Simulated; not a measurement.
Someone proposes this structure and relaxes it. F3OSi (intended: SMILES [O][Si](F)(F)F), every atom displaced at random, sigma 0.20 A.

```xyz
5

O      1.6659    -0.2074     0.2912
Si     0.1150    -0.0358    -0.2058
F     -0.4156     1.4421    -0.4953
F     -0.8244    -0.3394     1.5729
F     -0.5408    -0.8596    -1.1630
```
Charge 0, spin multiplicity 2.

Method: PBE0/def2-TZVP, unrestricted.

After 11 energy evaluations the energy has fallen by 2.59 eV and the intended bonds are there. Against the start: Newly counted as bonds: Si2–F4 (2.03 → 1.56 Å). The end point (Cs): minimum.

Final geometry:
```xyz
5

O      1.6007    -0.1937     0.2671
Si    -0.0133     0.0045    -0.0128
F     -0.3445     1.4672    -0.4604
F     -0.7183    -0.3233     1.3448
F     -0.5244    -0.9549    -1.1387
```

At the end point <S²> = 0.75. Bonds are judged by distance (1.2 times the sum of covalent radii, 1.32 for bridging hydrogen, 1.5 where pieces are held stiffly; atoms across a flat four-ring of two O, N, S or halogen bridges, and doubly bridged s-block atoms, are not joined).
